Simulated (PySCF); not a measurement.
**Finite-field polarisability of Ar⁺ (argon, charge +1)**

[Ne] 3s2 3p5, 2P determinant. All numbers are calculated (PySCF 2.14, no relativity, point nucleus, in aug-cc-pwCVDZ (6s5p3d, 36 functions)). Frozen: [Ne]. Energy changes in a uniform field (μhartree):

```json
{"axis": "x", "F (au)": "0.0055", "HF": "-98.656", "MP2": "-98.032", "CCSD": "-98.156", "CCSD(T)": "-98.329"}
{"axis": "x", "F (au)": "0.011", "HF": "-394.639", "MP2": "-392.145", "CCSD": "-392.643", "CCSD(T)": "-393.332"}
{"axis": "y", "F (au)": "0.0055", "HF": "-101.818", "MP2": "-102.124", "CCSD": "-102.538", "CCSD(T)": "-102.757"}
{"axis": "y", "F (au)": "0.011", "HF": "-407.315", "MP2": "-408.543", "CCSD": "-410.200", "CCSD(T)": "-411.075"}
```

By symmetry the remaining axis equals y.

Problem. Derive α along x at CCSD(T) from the two fields.

Solution. With ΔE = −αF²/2 − γF⁴/24, α = −(16 ΔE(F) − ΔE(2F))/(6F²) = 6.501 bohr³.

Problem. And the mean polarisability at each level?

Solution. The components xx, yy, zz at CCSD(T) are 6.501, 6.794, 6.794, the third axis being equal by symmetry to one of the two computed. Means: HF 6.662, MP2 6.662, CCSD 6.683, CCSD(T) 6.696 bohr³.

A double-zeta set is small for polarisabilities.
